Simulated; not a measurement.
Reactions of C2H6SSi2, SMILES `[SiH3]C#CS[SiH3]`.

Gas-phase electronic energies from the program, PBE0-D4/def2-TZVP geometries. CBS: MP2 limit from def2 TZ/QZ plus the TZ coupled-cluster correction, frozen cores. This one scheme is used for every species. DFT in def2-TZVPP. Each species was taken in one conformer, which may not be the lowest.

```tsv
reaction	CCSD/CBS(def2) (kJ/mol)	PBE0-D4 (kJ/mol)	r2SCAN-D4 (kJ/mol)	CCSD(T)/CBS(def2) (kJ/mol)
`[SiH3]C#CS[SiH3]` + `OB[SiH3]` → `[SiH3]BO[SiH3]` + `[SiH3]C#CS`	-24	-10	-16	-20
`[SiH3]C#CS[SiH3]` + `CB(C)N` → `CB(C)N[SiH3]` + `[SiH3]C#CS`	20	28	26	22
`[SiH3]C#CS[SiH3]` + `COB(O)S` → `COB(S)O[SiH3]` + `C#CS[SiH3]`	-47	-35	-37	-44
`[SiH3]C#CS[SiH3]` + `CB(C)[SiH3]` → `CB([SiH3])[SiH3]` + `CC#CS[SiH3]`	83	72	81	83
```

Largest T1 diagnostic: 0.014, for `OB[SiH3]`.

Wall times of runs on species here: PBE0-D4/def2-TZVP vibrational analysis (8 runs), 57 s to 4.8 min each. They ran on 2 to 4 threads of various AMD EPYC and Arm Neoverse processors (where recorded), plus one NVIDIA H100 GPU for one of the runs. Some shared hosts and GPUs; development build.
